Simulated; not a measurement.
Hs11+, 97 electrons, occupied as [Rn] 5f11. Method: Dirac Kohn-Sham, PBE, spin-unpolarised, spherical densities, point nucleus; open shells are shared between the two j in proportion to 2j + 1; computed with a radial shooting solver on a logarithmic mesh with Libxc functionals.

Normalised radial functions P(r) = r R(r) (large component), r in bohr:

| r | 5d5/2 | 6s1/2 | 6d3/2 |
|---|---|---|---|
| 0.0009653 | 0.0000 | 0.1359 | 0.0001 |
| 0.001115 | 0.0000 | 0.1449 | 0.0001 |
| 0.001287 | 0.0001 | 0.1540 | 0.0002 |
| 0.001487 | 0.0001 | 0.1628 | 0.0002 |
| 0.001731 | 0.0002 | 0.1716 | 0.0003 |
| 0.001999 | 0.0003 | 0.1792 | 0.0004 |
| 0.002309 | 0.0004 | 0.1855 | 0.0006 |
| 0.002666 | 0.0006 | 0.1902 | 0.0008 |
| 0.003079 | 0.0009 | 0.1926 | 0.0011 |
| 0.003556 | 0.0013 | 0.1921 | 0.0015 |
| 0.00414 | 0.0020 | 0.1875 | 0.0020 |
| 0.004781 | 0.0029 | 0.1786 | 0.0028 |
| 0.005521 | 0.0043 | 0.1642 | 0.0039 |
| 0.006377 | 0.0063 | 0.1435 | 0.0053 |
| 0.007364 | 0.0093 | 0.1159 | 0.0074 |
| 0.008505 | 0.0135 | 0.0808 | 0.0102 |
| 0.009901 | 0.0199 | 0.0357 | 0.0143 |
| 0.01143 | 0.0287 | -0.0141 | 0.0196 |
| 0.01321 | 0.0409 | -0.0690 | 0.0268 |
| 0.01525 | 0.0577 | -0.1264 | 0.0364 |
| 0.01761 | 0.0806 | -0.1820 | 0.0490 |
| 0.0205 | 0.1130 | -0.2325 | 0.0663 |
| 0.02368 | 0.1533 | -0.2651 | 0.0872 |
| 0.02735 | 0.2042 | -0.2749 | 0.1128 |
| 0.03158 | 0.2665 | -0.2545 | 0.1432 |
| 0.03648 | 0.3394 | -0.1987 | 0.1775 |
| 0.04212 | 0.4198 | -0.1066 | 0.2136 |
| 0.04904 | 0.5056 | 0.0229 | 0.2498 |
| 0.05664 | 0.5765 | 0.1598 | 0.2764 |
| 0.06541 | 0.6219 | 0.2853 | 0.2879 |
| 0.07554 | 0.6227 | 0.3677 | 0.2758 |
| 0.08724 | 0.5596 | 0.3756 | 0.2318 |
| 0.1007 | 0.4177 | 0.2884 | 0.1513 |
| 0.1173 | 0.1794 | 0.0962 | 0.0286 |
| 0.1355 | -0.1124 | -0.1445 | -0.1108 |
| 0.1564 | -0.4263 | -0.3745 | -0.2491 |
| 0.1807 | -0.6986 | -0.5113 | -0.3535 |
| 0.2086 | -0.8548 | -0.4853 | -0.3893 |
| 0.2429 | -0.8227 | -0.2570 | -0.3243 |
| 0.2805 | -0.5754 | 0.0975 | -0.1617 |
| 0.324 | -0.1428 | 0.4674 | 0.0718 |
| 0.3741 | 0.3935 | 0.7058 | 0.3197 |
| 0.4321 | 0.9149 | 0.6968 | 0.5087 |
| 0.499 | 1.3025 | 0.4096 | 0.5710 |
| 0.5809 | 1.4797 | -0.1107 | 0.4583 |
| 0.6709 | 1.4175 | -0.6479 | 0.1937 |
| 0.7748 | 1.1871 | -1.0629 | -0.1673 |
| 0.8948 | 0.8770 | -1.2525 | -0.5415 |
| 1.033 | 0.5720 | -1.2030 | -0.8440 |
| 1.193 | 0.3273 | -0.9784 | -1.0115 |
| 1.389 | 0.1555 | -0.6639 | -1.0148 |
| 1.605 | 0.0651 | -0.3904 | -0.8758 |
| 1.853 | 0.0228 | -0.1939 | -0.6572 |
| 2.14 | 0.0065 | -0.0800 | -0.4255 |
| 2.472 | 0.0015 | -0.0267 | -0.2333 |
| 2.854 | 0.0002 | -0.0070 | -0.1062 |
| 3.323 | 0.0000 | -0.0013 | -0.0369 |
| 3.838 | 0.0000 | -0.0002 | -0.0106 |
| 4.432 | 0.0000 | 0.0000 | -0.0023 |

5d5/2: eigenvalue -391.46 eV, 2 radial nodes at r = 0.128, 0.337 bohr, <r> = 0.640 bohr, 90 % of the charge inside 0.920 bohr. 6s1/2: eigenvalue -276.36 eV, 5 radial nodes at r = 0.0110, 0.0478, 0.125, 0.270, 0.564 bohr, <r> = 0.974 bohr, 90 % of the charge inside 1.36 bohr. 6d3/2 (empty): eigenvalue -153.75 eV, 3 radial nodes at r = 0.121, 0.311, 0.727 bohr, <r> = 1.38 bohr, 90 % of the charge inside 1.94 bohr.

Cost: the calculation behind this took 0.21 s on one thread (processor not recorded).
